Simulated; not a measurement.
A set of 12 reactions (ligand exchange), with CCSD(T)/CBS values in kJ/mol:

```tsv
reaction	ΔE
`N[SiH](O)[SiH2]O` + H–F → `O[SiH2][SiH](O)F` + NH₃	-82.3
`C[SiH](N)BCl` + HCl → `C[SiH](N)Cl` + `BCl`	-141.0
`C[SiH2][GaH][NH2]` + `CC[SeH]` → `CC[Se][SiH2]C` + `[NH2][GaH2]`	-49.4
`C[O][Mo](=[NH])(=[NH])[NH2]` + `CNC` → `C[O][Mo](=[NH])(=[NH])[N](C)C` + NH₃	-19.7
`CO[SiH](F)Cl` + NH₃ → `N[SiH](F)Cl` + CH₃OH	49.3
`[CH3][AlH][CH2]N[SiH3]` + `C[SeH]` → `[CH3][AlH][Se]C` + `CN[SiH3]`	-131.3
`BN(C=C)CC` + `C[SiH2]O` → `BO[SiH2]C` + `C=CNCC`	16.3
`N[SiH2]/N=C(/N)F` + `BNC` → `BN(C)[SiH2]N` + `N=C(N)F`	16.3
`[OH][GaH][SiH2][SeH]` + `OCF` → `FCO[SiH2][SeH]` + `[OH][GaH2]`	-71.9
`N[SiH2]/N=C(/N)F` + `N[SiH](O)F` → `N[SiH2]O[SiH](N)F` + `N=C(N)F`	-62.3
`B[NH][AlH][SiH](F)Cl` + H₂Se → `B[NH][AlH][SeH]` + `F[SiH2]Cl`	-131.9
`C[SiH](N)BCl` + CH₃NH₂ → `CN[SiH](C)N` + `BCl`	-89.0
```

Isolated molecules relaxed with PBE0-D4/def2-TZVP; ΔE leaves out vibrations. CCSD(T)/CBS is the MP2 limit (def2-TZVPP, def2-QZVPP) plus CCSD(T) − MP2 in def2-TZVPP, frozen cores. This one scheme is used for every species. Double bonds are as drawn, so ΔE can hold a change between cis and trans. DFT in def2-TZVPP. B3LYP here is the variant with VWN-RPA as its local correlation; programs differ in this. Elements past krypton have def2 core potentials. For Ga, Mo, Se outer-core shells are correlated without core-valence functions, which leaves a few kJ/mol of doubt a bond. Scalar relativity is left out up to krypton. One conformer a species, not always the lowest.

Problem. Give the mean, mean absolute and largest difference (level minus CCSD(T)/CBS, kJ/mol) for: r2SCAN-D4, B3LYP-D4, B2PLYP, PBE, r2SCAN, PBE0, HF/def2-TZVPP, MP2/def2-TZVPP, CCSD/def2-TZVPP, CCSD(T)/def2-TZVPP, HF/def2-QZVPP, MP2/def2-QZVPP, SCS-MP2/def2-QZVPP, CCSD/CBS(def2). (Estimate.)

Solution. Computed: 
```tsv
level	mean	mean absolute	largest
r2SCAN-D4	0.9	3.2	-7.0
B3LYP-D4	0.9	3.2	9.6
B2PLYP	-1.1	4.2	-9.1
PBE	7.8	10.4	20.5
r2SCAN	0.9	3.9	-8.1
PBE0	4.9	7.4	14.3
HF/def2-TZVPP	-7.8	14.3	29.2
MP2/def2-TZVPP	-3.5	5.1	-9.8
CCSD/def2-TZVPP	-0.3	2.2	6.5
CCSD(T)/def2-TZVPP	0.4	1.3	2.9
HF/def2-QZVPP	-8.4	15.0	28.7
MP2/def2-QZVPP	-4.0	5.6	-10.4
SCS-MP2/def2-QZVPP	-4.0	4.6	-10.2
CCSD/CBS(def2)	-0.7	2.1	6.9
```

The largest T1 diagnostic in the set is 0.021, for `C[O][Mo](=[NH])(=[NH])[NH2]` (customary mark 0.02).

CCSD(T)/CBS is a level of theory with its own doubt, and the functionals carry their triple-zeta basis error, so these figures describe this set and don't rank the functionals.

Wall times of runs on species here (2 to 19 atoms): PBE0-D4/def2-TZVPP single point (42 runs), 0.15 to 8.5 s each on 2 to 4 threads, plus one NVIDIA H100 GPU for 5 of the runs; r2SCAN-D4/def2-TZVPP single point (42 runs), 0.5 to 9 s each on 2 to 4 threads, plus one NVIDIA H100 GPU for 5 of the runs; PBE0-D4/def2-TZVP relaxation (42 runs), 0.65 s to 2.5 min each on 2 to 4 threads, plus one NVIDIA H100 GPU for 6 of the runs; PBE0-D4/def2-TZVP vibrational analysis (34 runs), 1.2 s to 9 min each on 2 to 4 threads, plus one NVIDIA H100 GPU for one of the runs. They ran on various AMD EPYC, Arm Neoverse and Intel Xeon processors (where recorded). Some hosts and some GPUs were shared, and the program was a development build.
